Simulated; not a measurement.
Consider the formal exchange of groups at the Si–H bond: `N[SiH2]O[SiH2]N` + `FC=C=S` → `N[SiH2]O[SiH](N)F` + `C=C=S`.

Program: an electronic-structure code. Geometries: PBE0-D4/def2-TZVP. ΔE: electronic, gas phase. CCSD(T)/CBS is the MP2 limit (def2-TZVPP, def2-QZVPP) plus CCSD(T) − MP2 in def2-TZVPP, frozen cores. This one scheme is used for every species. DFT in def2-TZVPP. B3LYP here is the variant with VWN-RPA as its local correlation; programs differ in this. One conformer a species, not always the lowest.

```json
{"level": "B3LYP-D4", "ΔE (eV)": "-3.01"}
{"level": "MP2/CBS(def2)", "ΔE (eV)": "-3.23"}
```

(1) What does CCSD(T)/CBS give? (An estimate is asked.)

Largest T1 diagnostic among the species: 0.017.

Results:

(1) The calculation gave: -3.10 eV. The listed levels differ from it by 0.09, -0.13 eV.

From PBE to PBE0 (25 % exact exchange), in def2-TZVPP and without D4, ΔE moves by −0.11 eV. The D4 term adds −0.07 eV with B3LYP and −0.04 eV with PBE0; it sums over pairs of atoms, weighted by their polarisabilities, and B3LYP, whose exchange is more repulsive, gets the larger term.

CCSD(T)/CBS has its own doubt, a few kJ/mol and more with outer-core shells, so smaller differences from it don't rank the levels.

Wall-clock times of runs on species here: PBE0-D4/def2-TZVP relaxation (4 runs), 3.4 s to 1.9 min each. They ran on 2 to 4 threads of various AMD EPYC and Arm Neoverse processors (where recorded), plus one NVIDIA H100 GPU for 2 of the runs. Some shared hosts and GPUs; development build.
